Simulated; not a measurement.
Q: All-electron atom: Rn11+ in [Xe] 4f14 5d7. Calculated with a radial shooting solver on a logarithmic mesh with Libxc functionals: Dirac Kohn-Sham, LB94 model potential, spin-unpolarised, spherical densities, finite nucleus; open shells fill j = l - 1/2 first; Fermi nuclear charge, rms radius 5.6915 fm.

Spin-orbit splittings of the eigenvalues, e(l+1/2) - e(l-1/2), with zeta = 2 splitting/(2l+1) and mean radii in bohr:

| shell | occ. | splitting (eV) | zeta (eV) | <r> j=l-1/2 | <r> j=l+1/2 |
|---|---|---|---|---|---|
| 2p | 6 | 2771 | 1847 | 0.05090 | 0.06034 |
| 3p | 6 | 626.2 | 417.5 | 0.1529 | 0.1700 |
| 3d | 10 | 131.4 | 52.55 | 0.1471 | 0.1523 |
| 4p | 6 | 156.7 | 104.4 | 0.3560 | 0.3913 |
| 4d | 10 | 29.33 | 11.73 | 0.3915 | 0.4024 |
| 4f | 14 | 7.196 | 2.056 | 0.4008 | 0.4065 |
| 5p | 6 | 35.50 | 23.67 | 0.7911 | 0.8673 |
| 5d | 7 | 5.375 | 2.150 | 0.9765 | 1.001 |
| 6p | 0 | ? | ? | 1.569 | 1.675 |

Estimate the 6p splitting.

A: 10.57 eV (zeta = 7.048 eV).

Time and hardware: the run behind this took 0.19 s of wall time on one thread (processor not recorded).
